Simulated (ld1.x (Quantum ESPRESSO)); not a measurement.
# Building the PAW potential for Ho (PBEsol, scalar-relativistic).

ld1.x (Quantum ESPRESSO) 7.5 was run on this input:

```
&input
   title='Ho', zed=67., rel=1, dft='PBESOL', iswitch=3,
   config='[Xe] 4f11 5d0.5 6s1.5 6p0',
   nld=4, rlderiv=4.65, eminld=-2.0, emaxld=5.0, deld=0.02
 /
 &inputp
   pseudotype=3, lpaw=.true., tm=.true., lloc=-1, rcloc=2.25,
   nlcc=.true., new_core_ps=.true., rcore=0.90,
   which_augfun='BG', rmatch_augfun=0.90,
   file_pseudopw='Ho.UPF', file_wfcaegen='ae.wfc', file_wfcncgen='nc.wfc', file_beta='beta', file_chi='chi', file_wfcusgen='us.wfc'
 /
8
6S  1  0   1.50   0.00  2.70  3.70  0.0
6S  1  0   0.00   0.35  2.70  3.70  0.0
6P  2  1   0.00   0.00  3.85  4.30  0.0
6P  2  1   0.00   2.60  3.85  4.30  0.0
5D  3  2   0.50   0.00  3.55  4.20  0.0
5D  3  2   0.00   0.35  3.55  4.20  0.0
4F  4  3  11.00   0.00  1.05  1.30  0.0
4F  4  3   0.00   4.55  1.05  1.30  0.0
 &test
   configts(1)='4f11 5d0.5 6s1.5 6p0'
 /
```

Command:

```bash
ld1.x < Ho.in > Ho.out
```

The program printed (shortened: banner, matrices, multipoles, cross overlaps and the repeated all-electron block are left out):

```
[... start of the log left out ...]
       Zero norm: self consistency problem; state:  2 (l=  2, j=0.0)
       Zero norm: self consistency problem; state:  3 (l=  0, j=0.0)
       Zero norm: self consistency problem; state:  1 (l=  3, j=0.0)
       Zero norm: self consistency problem; state:  2 (l=  2, j=0.0)
       Zero norm: self consistency problem; state:  3 (l=  0, j=0.0)
       Zero norm: self consistency problem; state:  1 (l=  3, j=0.0)
       Zero norm: self consistency problem; state:  2 (l=  2, j=0.0)
       Zero norm: self consistency problem; state:  3 (l=  0, j=0.0)
       Zero norm: self consistency problem; state:  1 (l=  3, j=0.0)
       Zero norm: self consistency problem; state:  2 (l=  2, j=0.0)
       Zero norm: self consistency problem; state:  3 (l=  0, j=0.0)
       Zero norm: self consistency problem; state:  1 (l=  3, j=0.0)
       Zero norm: self consistency problem; state:  2 (l=  2, j=0.0)
       Zero norm: self consistency problem; state:  3 (l=  0, j=0.0)
       Zero norm: self consistency problem; state:  1 (l=  3, j=0.0)
       Zero norm: self consistency problem; state:  2 (l=  2, j=0.0)
       Zero norm: self consistency problem; state:  3 (l=  0, j=0.0)
       Zero norm: self consistency problem; state:  1 (l=  3, j=0.0)
       Zero norm: self consistency problem; state:  2 (l=  2, j=0.0)
       Zero norm: self consistency problem; state:  3 (l=  0, j=0.0)
       Zero norm: self consistency problem; state:  1 (l=  3, j=0.0)
       Zero norm: self consistency problem; state:  2 (l=  2, j=0.0)
       Zero norm: self consistency problem; state:  3 (l=  0, j=0.0)
       Zero norm: self consistency problem; state:  1 (l=  3, j=0.0)
       Zero norm: self consistency problem; state:  2 (l=  2, j=0.0)
       Zero norm: self consistency problem; state:  3 (l=  0, j=0.0)
       Zero norm: self consistency problem; state:  1 (l=  3, j=0.0)
       Zero norm: self consistency problem; state:  2 (l=  2, j=0.0)
       Zero norm: self consistency problem; state:  3 (l=  0, j=0.0)

 %%%%%%%%%%%%%%%%%%%%%%%%%%%%%%%%%%%%%%%%%%%%%%%%%%%%%%%%%%%%%%%%%%%%%%%%%%%%%%
     Error in routine run_pseudo (1):
     Errors in PS-KS equation
 %%%%%%%%%%%%%%%%%%%%%%%%%%%%%%%%%%%%%%%%%%%%%%%%%%%%%%%%%%%%%%%%%%%%%%%%%%%%%%

     stopping ...
```

The run stopped because the pseudo-atom solver did not find the valence states with the expected number of nodes, which is the usual sign of a ghost state.

The run took about 1.1 s on one core of a shared server CPU.
